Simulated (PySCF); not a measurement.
As2, charge -1, doublet, geometry from GFN2-xTB (a state made from the parent by changing its charge; the spin is typed, not shown lowest); M062X/6-31G, IEF-PCM(chloroform) (PySCF).

PySCF was given this input:
```python
from pyscf import gto, scf, dft, solvent

mol = gto.Mole()
mol.atom = '''
    As   -0.000000   -0.000000   -1.077880
    As    0.000000    0.000000    1.077880
'''
mol.basis = '6-31g'
mol.charge = -1
mol.spin = 1
mol.verbose = 4
mol.build()

mf = dft.UKS(mol)
mf.xc = 'm062x'
mf = mf.PCM()
mf.with_solvent.method = 'IEF-PCM'
mf.with_solvent.eps = 4.7113
mf.kernel()
mf.analyze()
```

Output, abridged:

```
PySCF version 2.14.0

[INPUT] verbose = 4
[INPUT] num. atoms = 2
[INPUT] num. electrons = 67
[INPUT] charge = -1
[INPUT] spin (= nelec alpha-beta = 2S) = 1
[INPUT] symmetry False subgroup None
[INPUT] Mole.unit = angstrom
[INPUT] Symbol           X                Y                Z      unit          X                Y                Z       unit  Magmom
[...]
nuclear repulsion = 267.318246322355
number of shells = 22
number of NR pGTOs = 180
number of NR cGTOs = 54
basis = 6-31g
ecp = {}

******** <class 'pyscf.solvent._attach_solvent.PCMUKS'> ********
method = PCMUKS
initial guess = minao
damping factor = 0
level_shift factor = 0
DIIS = <class 'pyscf.scf.diis.CDIIS'>
diis_start_cycle = 1
diis_space = 8
diis_damp = 0
SCF conv_tol = 1e-09
SCF conv_tol_grad = None
SCF max_cycles = 50
direct_scf = True
direct_scf_tol = 1e-13
number electrons alpha = 34  beta = 33
XC library pyscf.dft.libxc version 7.1.2
    S. Lehtola, C. Steigemann, M. J. T. Oliveira, and M. A. L. Marques,  SoftwareX 7, 1–5 (2018)
XC functionals = m062x
    Y. Zhao and D. G. Truhlar,  Theor. Chem. Acc. 120, 215 (2008)
    Y. Zhao and D. G. Truhlar,  Theor. Chem. Acc. 120, 215 (2008)
radial grids:
    Treutler-Ahlrichs [JCP 102, 346 (1995); DOI:10.1063/1.469408] (M4) radial grids

becke partition: Becke, JCP 88, 2547 (1988); DOI:10.1063/1.454033
pruning grids: <function nwchem_prune>
grids dens level: 3
symmetrized grids: False
atomic radii adjust function: <function treutler_atomic_radii_adjust>
small_rho_cutoff = 0
******** <class 'pyscf.solvent.pcm.PCM'> (In testing) ********

WARN: PCM is an experimental feature. It is still in testing.
Features and APIs may be changed in the future.

lebedev_order = 29 (302 grids per sphere)
eps = 4.7113
frozen = False
Set gradient conv threshold to 3.16228e-05
tot grids = 40848
PCM E_diel = -0.000931313315671641
Solvent Energy = -0.000931313315671641
init E= -4469.56921776265

PCM E_diel = -0.0710706178796639
Solvent Energy = -0.0710706178796639
cycle= 1 E= -4471.12447526929  delta_E= -1.56  |g|= 0.252  |ddm|= 1.53
PCM E_diel = -0.0681388065744431
Solvent Energy = -0.0681388065744431
cycle= 2 E= -4471.13877728804  delta_E= -0.0143  |g|= 0.185  |ddm|= 0.536
PCM E_diel = -0.0688716891892602
Solvent Energy = -0.0688716891892602
cycle= 3 E= -4471.14469362616  delta_E= -0.00592  |g|= 0.00751  |ddm|= 0.139
PCM E_diel = -0.0689931328141634
Solvent Energy = -0.0689931328141634
cycle= 4 E= -4471.14478449918  delta_E= -9.09e-05  |g|= 0.00267  |ddm|= 0.0327
PCM E_diel = -0.068964060155121
Solvent Energy = -0.068964060155121
cycle= 5 E= -4471.14479638904  delta_E= -1.19e-05  |g|= 0.000526  |ddm|= 0.0116
PCM E_diel = -0.0689677337773044
Solvent Energy = -0.0689677337773044
cycle= 6 E= -4471.14479707355  delta_E= -6.85e-07  |g|= 9.14e-05  |ddm|= 0.00332
PCM E_diel = -0.068967870916299
Solvent Energy = -0.068967870916299
cycle= 7 E= -4471.14479709481  delta_E= -2.13e-08  |g|= 1.15e-05  |ddm|= 0.000647
PCM E_diel = -0.0689678557227107
Solvent Energy = -0.0689678557227107
cycle= 8 E= -4471.14479709556  delta_E= -7.5e-10  |g|= 5.83e-06  |ddm|= 0.000101
PCM E_diel = -0.0689678558628463
Solvent Energy = -0.0689678558628463
Extra cycle  E= -4471.14479709598  delta_E= -4.18e-10  |g|= 5.59e-06  |ddm|= 6.02e-05
converged SCF energy = -4471.14479709598  <S^2> = 0.75577455  2S+1 = 2.0057662
**** SCF Summaries ****
Total Energy =                       -4471.144797095979811
Nuclear Repulsion Energy =             267.318246322355037
One-electron Energy =                -6780.282650928740622
Two-electron Energy =                 2041.888575366269151
Two-electron Coulomb Energy =         2208.516546481403111
DFT Exchange-Correlation Energy =     -166.627971115133903
**** MO energy ****
                             alpha | beta                alpha | beta
[...]
To work with the spin densities directly, `use mulliken_meta_spin()` only printing them here.

 ** Mulliken spin pop alpha/beta on meta-lowdin orthogonal AOs **
 ** Mulliken Spin Density (per AO)  **
spin_pop of  0 As 1s        0.00000
spin_pop of  0 As 2s        0.00000
spin_pop of  0 As 3s       -0.00002
spin_pop of  0 As 4s        0.00937
spin_pop of  0 As 5s       -0.00248
spin_pop of  0 As 2px       0.00000
spin_pop of  0 As 2py       0.00000
spin_pop of  0 As 2pz       0.00000
spin_pop of  0 As 3px       0.00002
spin_pop of  0 As 3py       0.00000
spin_pop of  0 As 3pz      -0.00000
spin_pop of  0 As 4px       0.42998
spin_pop of  0 As 4py       0.06568
spin_pop of  0 As 4pz      -0.00738
spin_pop of  0 As 5px       0.00410
spin_pop of  0 As 5py       0.00016
spin_pop of  0 As 5pz       0.00052
spin_pop of  0 As 3dxy      0.00001
spin_pop of  0 As 3dyz      0.00000
spin_pop of  0 As 3dz^2    -0.00002
spin_pop of  0 As 3dxz      0.00004
spin_pop of  0 As 3dx2-y2    0.00001
spin_pop of  0 As 4dxy     -0.00001
spin_pop of  0 As 4dyz      0.00000
spin_pop of  0 As 4dz^2    -0.00000
spin_pop of  0 As 4dxz      0.00001
spin_pop of  0 As 4dx2-y2   -0.00001
spin_pop of  1 As 1s        0.00000
spin_pop of  1 As 2s        0.00000
spin_pop of  1 As 3s       -0.00002
spin_pop of  1 As 4s        0.00937
spin_pop of  1 As 5s       -0.00248
spin_pop of  1 As 2px       0.00000
spin_pop of  1 As 2py       0.00000
spin_pop of  1 As 2pz       0.00000
spin_pop of  1 As 3px       0.00002
spin_pop of  1 As 3py       0.00000
spin_pop of  1 As 3pz      -0.00000
spin_pop of  1 As 4px       0.42998
spin_pop of  1 As 4py       0.06568
spin_pop of  1 As 4pz      -0.00738
spin_pop of  1 As 5px       0.00410
spin_pop of  1 As 5py       0.00016
spin_pop of  1 As 5pz       0.00052
spin_pop of  1 As 3dxy      0.00001
spin_pop of  1 As 3dyz      0.00000
spin_pop of  1 As 3dz^2    -0.00002
spin_pop of  1 As 3dxz      0.00004
spin_pop of  1 As 3dx2-y2    0.00001
spin_pop of  1 As 4dxy     -0.00001
spin_pop of  1 As 4dyz      0.00000
spin_pop of  1 As 4dz^2    -0.00000
spin_pop of  1 As 4dxz      0.00001
spin_pop of  1 As 4dx2-y2   -0.00001
 ** Mulliken Spin Density (per atom)  **
spin density of  0 As =      0.50000
spin density of  1 As =      0.50000
 ** Mulliken pop alpha/beta on meta-lowdin orthogonal AOs **
 ** Mulliken pop       alpha | beta **
In total            34.00000 | 33.00000
 ** Mulliken atomic charges   ( Nelec_alpha | Nelec_beta ) **
charge of  0As =     -0.50000  (    17.00000     16.50000 )
charge of  1As =     -0.50000  (    17.00000     16.50000 )

WARN: System has nonzero charge -1; the dipole moment is origin-dependent.
Location of origin: [0. 0. 0.]

Dipole moment(X, Y, Z, Debye): -0.00000, -0.00000, -0.00000
```
